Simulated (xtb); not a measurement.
H4Al2F2O4, singlet, geometry from GFN2-xTB (such geometries of metal compounds can be far from the true shape).

The xtb input:
```
$ xtb mol.xyz --gfn 2 --etemp 3000 --json

# file mol.xyz
12

Al     1.35802016     0.01634405    -0.02034823
Al    -1.35802016    -0.01634405     0.02034823
F     -0.01434739     1.19837546     0.00502590
O      2.07830970     0.01884421     1.43971609
H      2.36678436     0.01854016     2.33571943
O      2.09992097     0.03132440    -1.47436273
H      2.17978210     0.03621964    -2.41360397
F      0.01434739    -1.19837546    -0.00502590
O     -2.09992097    -0.03132440     1.47436273
H     -2.17978210    -0.03621964     2.41360397
O     -2.07830970    -0.01884421    -1.43971609
H     -2.36678436    -0.01854016    -2.33571943
```

Task: What dipole moment does GFN2-xTB in xtb give?

Result: 0.00 D

Task: What is the computed HOMO-LUMO gap (GFN2-xTB)?

Result: 8.03 eV

Task: What is the computed total energy (a free energy at this electronic temperature) (GFN2-xTB)?

Result: -30.3670 Eh

Task: Estimate the partial charges in atom order that GFN2-xTB returns for this input.

Result: Al1 0.52, Al2 0.52, F3 -0.21, O4 -0.48, H5 0.32, O6 -0.48, H7 0.32, F8 -0.21, O9 -0.48, H10 0.32, O11 -0.48, H12 0.32
